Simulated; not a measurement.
Sm57+, configuration [He] 2s2 2p1 (the NIST ground configuration).

Method: scalar-relativistic Kohn-Sham, exchange-only B88, spin-polarised, spherical densities, finite nucleus; open shells are filled with parallel spins first (spin-orbit coupling, left out, can overturn this in heavy ions); Fermi nuclear charge, rms radius 5.0819 fm; computed with a radial shooting solver on a logarithmic mesh with Libxc functionals.

Energy parts (eV):
| part | energy |
|---|---|
| total | -147859.38 |
| kinetic | 163771.24 |
| electron-nucleus | -315752.96 |
| Hartree | 5843.83 |
| exchange | -1721.50 |

Orbitals (lengths in bohr, moments of r in powers of bohr; r(max) is where P^2 peaks):
\begin{tabular}{lrrr}
orbital & occ. & eigenvalue (eV) & r(max) \\ \hline
1s up & 1 & -52601.31 & 0.01447 \\
1s down & 1 & -52583.03 & 0.01447 \\
2s up & 1 & -12669.94 & 0.07983 \\
2s down & 1 & -12636.84 & 0.07990 \\
2p up & 1 & -11996.85 & 0.06378 \\
2p down & 0 & -11957.14 & 0.06386 \\
3s up & 0 & -5415.650 & 0.2067 \\
3s down & 0 & -5406.826 & 0.2070 \\
3p up & 0 & -5214.333 & 0.1969 \\
3p down & 0 & -5204.414 & 0.1972 \\
3d up & 0 & -5066.602 & 0.1515 \\
3d down & 0 & -5054.176 & 0.1519 \\
\end{tabular}

The highest occupied level is 2p up at -11996.9 eV. The electron density at the nucleus is 5.495e+05 e/bohr^3 (large components only). The spin density at the nucleus is -32.9 e/bohr^3 (1s -152.5, 2s 119.5).

Run on one thread of a shared host, so times are rough (Arm Neoverse V2): 0.08 s of CPU time, 0.08 s wall, 13 iterations on 2189 mesh points.
